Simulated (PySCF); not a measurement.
A series of substituents X on one scaffold: SiH2(OH)-X. Gas-phase values, no solvent. One relaxed conformer stands for each flexible species; it need not be the lowest. Strings in code marks are SMILES.

Level of theory: PySCF with PBE0-D4/def2-TZVP. All candidates: neutral, multiplicity 1. Delta-SCF ions had no search for a lower state. Excitations are Tamm–Dancoff values on a coarser integration grid. The basis has no diffuse functions, so Rydberg states are missing or too high.

The T1 excitation (TDA) is 1.47 eV and the HOMO comes out as -6.90 eV. The vertical ionisation energy (Delta-SCF) comes out as 9.09 eV.

**Question.** Say which member has these values.
(A) `CC#C[SiH2]O`
(B) `O[SiH2][SiH3]` (H–O–Si–Si torsion 59°)
(C) `O[SiH2]C=S` (H–O–Si–C torsion 0°, O–Si–C–S torsion 0°)
(D) `C[SiH2]O` (C–Si–O–H torsion 70°)

**Answer.** C, `O[SiH2]C=S` (H–O–Si–C torsion 0°, O–Si–C–S torsion 0°). The others give `CC#C[SiH2]O`: 4.84 eV, -7.73 eV, 9.80 eV; `O[SiH2][SiH3]` (H–O–Si–Si torsion 59°): 5.29 eV, -7.86 eV, 9.94 eV; `C[SiH2]O` (C–Si–O–H torsion 70°): 6.97 eV, -8.41 eV, 10.67 eV
